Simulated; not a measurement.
I42+, 11 electrons, occupied as [He] 2s1 2p6 3s1 4s1 (not the ground configuration). All-electron calculation, scalar-relativistic Kohn-Sham, PBE, spin-polarised, spherical densities, finite nucleus; open shells are filled with parallel spins first (spin-orbit coupling, left out, can overturn this in heavy ions); Fermi nuclear charge, rms radius 4.75 fm. Program: a radial shooting solver on a logarithmic mesh with Libxc functionals.

Radial electron density D(r) = 4 pi r^2 rho(r):

r (bohr),D(r) (e/bohr),spin D(r)
0.001198,2.531,0.195
0.001351,3.107,0.239
0.001523,3.807,0.292
0.001703,4.591,0.352
0.001921,5.598,0.428
0.002165,6.806,0.520
0.002422,8.143,0.620
0.002731,9.833,0.747
0.003079,11.82,0.895
0.003472,14.15,1.07
0.003883,16.66,1.25
0.004378,19.72,1.47
0.004936,23.20,1.71
0.005521,26.81,1.96
0.006225,31.06,2.25
0.007019,35.64,2.54
0.007851,40.15,2.81
0.008852,45.11,3.08
0.009981,50.03,3.31
0.01116,54.40,3.47
0.01259,58.62,3.54
0.01419,62.08,3.49
0.01587,64.42,3.31
0.0179,65.78,2.97
0.02018,65.86,2.46
0.02257,64.83,1.87
0.02545,62.74,1.18
0.02869,60.08,0.532
0.03209,57.62,0.105
0.03618,55.64,-0.00332
0.0408,54.98,0.417
0.046,56.06,1.48
0.05145,58.62,3.08
0.05801,62.53,5.28
0.06541,66.60,7.71
0.07316,69.29,9.75
0.08249,69.63,11.2
0.093,66.33,11.6
0.104,59.79,10.9
0.1173,49.82,9.18
0.1322,38.45,7.22
0.1479,28.34,5.79
0.1668,19.62,5.16
0.188,13.72,5.43
0.2103,10.40,6.00
0.2371,8.162,6.21
0.2674,6.326,5.59
0.2991,4.714,4.46
0.3372,3.416,3.35
0.3802,2.932,2.92
0.4252,3.103,3.10
0.4794,3.344,3.34
0.5406,3.067,3.07
0.6095,2.234,2.23
0.6817,1.322,1.32
0.7686,0.5808,0.581
0.8667,0.1908,0.191
0.9694,0.05080,0.0508
1.093,0.008816,0.00882
1.232,0.001048,0.00105

D(r) has 3 maxima, at r = 0.0191, 0.0786, 0.483 bohr, and minima at 0.0405, 0.383 bohr, inside which lie 2.07, 10.06 electrons.

The calculation behind this took 0.1 s of wall time on one thread (processor not recorded).
